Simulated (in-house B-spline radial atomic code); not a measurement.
Configurations of the radon ion Rn⁵⁺, with energies counted from [Xe] 4f14 5d10 6s2 6p1. Level of theory: Dirac-Hartree-Fock, average of configuration, Fermi nucleus of rms radius 5.6915 fm; calculated with a B-spline radial code for spherical atoms. Energies include first-order Breit, QED and recoil terms.

Occupations are held fixed; configurations that lie above the ionisation limit could autoionise.

```json
{"configuration": "[Xe] 4f14 5d10 6s1 6p1 6d1", "E - E(ref) (eV)": "36.808", "highest orbital": "6d5/2", "its <r> (bohr)": "2.722"}
{"configuration": "[Xe] 4f14 5d10 6s2 9p1", "E - E(ref) (eV)": "46.831", "highest orbital": "9p3/2", "its <r> (bohr)": "9.034"}
{"configuration": "[Xe] 4f14 5d9 6s2 6p2", "E - E(ref) (eV)": "48.374", "highest orbital": "6p3/2", "its <r> (bohr)": "2.046"}
{"configuration": "[Xe] 4f14 5d10 6s2 10p1", "E - E(ref) (eV)": "50.455", "highest orbital": "10p3/2", "its <r> (bohr)": "12.32"}
{"configuration": "[Xe] 4f14 5d10 6s2 10d1", "E - E(ref) (eV)": "51.969", "highest orbital": "10d5/2", "its <r> (bohr)": "14.12"}
{"configuration": "[Xe] 4f14 5d10 6s1 6p1 6f1", "E - E(ref) (eV)": "53.417", "highest orbital": "6f7/2", "its <r> (bohr)": "4.191"}
{"configuration": "[Xe] 4f13 5d10 6s2 6p1 9s1", "E - E(ref) (eV)": "276.93", "highest orbital": "9s1/2", "its <r> (bohr)": "7.973"}
{"configuration": "[Kr] 4d9 4f14 5s2 5p6 5d10 5f1 6s2 6p1", "E - E(ref) (eV)": "571.6", "highest orbital": "5f7/2", "its <r> (bohr)": "1.77"}
{"configuration": "[Kr] 4d9 4f14 5s2 5p6 5d10 6s2 6p1 7g1", "E - E(ref) (eV)": "603.61", "highest orbital": "7g7/2", "its <r> (bohr)": "10.27"}
```

Task: Order these further configurations by energy, lowest first.
A. [Xe] 4f14 5d9 6s2 6p1 7f1
B. [Xe] 4f14 5d9 6s2 6p1 9s1
C. [Xe] 4f14 5d10 5f1 6s1 6p1
D. [Xe] 4f14 5d9 6s2 6p1 8f1
E. [Xe] 4f14 5d10 6s2 8d1

Result: C (37.263 eV), E (44.774 eV), A (94.85 eV), B (95.437 eV), D (99.399 eV).

Task: How far above the reference does [Xe] 4f14 5d10 6s1 6p1 9f1 lie?

Result: 68.489 eV; its least bound orbital is 9f7/2 with <r> = 13.37 bohr.

Task: How far above the reference does [Kr] 4d9 4f14 5s2 5p6 5d10 6s2 6p1 8g1 lie?

Result: 606 eV; its least bound orbital is 8g7/2 with <r> = 13.96 bohr.

Task: How far above the reference does [Xe] 4f14 5d10 6s2 9f1 lie?

Result: 51.903 eV; its least bound orbital is 9f7/2 with <r> = 13.42 bohr.

Cost: 19 timed runs behind this needed 1.3 to 2.1 s of wall time each (median 1.5 s), on one thread (processor not recorded).
